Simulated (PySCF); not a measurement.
PySCF was given this input:
```python
from pyscf import gto, scf, mcscf
import numpy

mol = gto.Mole()
mol.atom = '''
    Si    0.702406    0.129375    0.061010
    F     1.208007   -0.524780    1.427851
    F     0.891840    1.680939    0.390513
    F     2.932261   -0.367116   -1.674326
    Si   -1.340839   -0.532804   -0.724244
    N    -2.665720   -0.228375    0.326878
    H    -1.658305    0.195746   -1.956182
    H    -1.345836   -1.984175   -0.930977
    H    -2.777614   -0.765919    1.171215
    H    -2.989692    0.713624    0.475394
'''
mol.basis = 'sto-3g'
mol.charge = 0
mol.spin = 0
mol.verbose = 3
mol.build()

mf = scf.RHF(mol)
mf.kernel()
mc = mcscf.CASSCF(mf, 3, 2)
mc.fix_spin_(ss=0.0)
mc = mc.state_average_([0.5, 0.5])
mc.kernel()
```

What does this run give for the SCF-reference dipole moment, number of basis functions, SCF-reference Mulliken (on the basis functions themselves) charges in atom order, total energy of the lowest state, nuclear repulsion energy?


The SCF-reference dipole moment comes out as 3.85 D. The number of basis functions is 42 and the SCF-reference Mulliken (on the basis functions themselves) charges in atom order comes out as Si1 0.77, F2 -0.32, F3 -0.32, F4 -0.27, Si5 0.70, N6 -0.61, H7 -0.14, H8 -0.14, H9 0.16, H10 0.16. The total energy of the lowest state is -921.3446 Eh and the nuclear repulsion energy is 365.6202 Eh.
